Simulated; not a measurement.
Species: Ge V. Configuration: [Ar] 3d10.

Method: Dirac Kohn-Sham, exchange-only LDA, spin-unpolarised, spherical densities, finite nucleus; Fermi nuclear charge, rms radius 4.0742 fm; computed with a radial shooting solver on a logarithmic mesh with Libxc functionals.

Energy parts (Ry):
| part | energy |
|---|---|
| total | -4178.88914 |
| kinetic | 4269.86066 |
| electron-nucleus | -9999.36384 |
| Hartree | 1695.93160 |
| exchange | -145.31756 |

Orbitals (lengths in bohr, moments of r in powers of bohr; r(90%) holds 90 % of the orbital's charge):
orbital  occ.  eigenvalue (Ry)  r(90%)   <1/r>     <r^2>       <r^4>  small-component weight
1s1/2       2        -807.3996  0.0841   32.34  0.002981  0.00002286                1.34e-02
2s1/2       2        -104.0709   0.325   7.137   0.05215    0.004720                2.59e-03
2p1/2       2        -93.05616   0.297   7.107   0.04042    0.003305                2.58e-03
2p3/2       4        -90.71803   0.302   6.913   0.04191    0.003529                2.53e-03
3s1/2       2        -15.79708   0.936   2.290    0.4508      0.3277                5.95e-04
3p1/2       2        -12.16152   0.984   2.167    0.4814      0.4010                5.46e-04
3p3/2       4        -11.84586    1.00   2.120    0.4975      0.4280                5.32e-04
3d3/2       4         -5.64346    1.21   1.811    0.6470      0.9509                4.08e-04
3d5/2       6         -5.59947    1.21   1.799    0.6552      0.9747                4.04e-04
4s1/2       0         -3.75456    2.56  0.7533     3.503       18.32                1.03e-04
4p1/2       0         -2.94464    2.92  0.6618     4.479       30.51                8.41e-05
4p3/2       0         -2.90958    2.95  0.6535     4.581       31.86                8.29e-05

The highest occupied level is 3d5/2 at -76.185 eV. The density falls to 0.001 e/bohr^3 at r = 2.36 bohr. For comparison, the ionisation energy in NIST's Atomic Spectra Database is 90.50 eV (measured). In exact Kohn-Sham theory the highest level is minus the ionisation energy, but local and semilocal functionals leave it too shallow, through self-interaction and a potential that decays too fast; potentials with the right tail come closer.

Cost: the calculation behind this needed 0.09 s of wall time on one thread (processor not recorded).
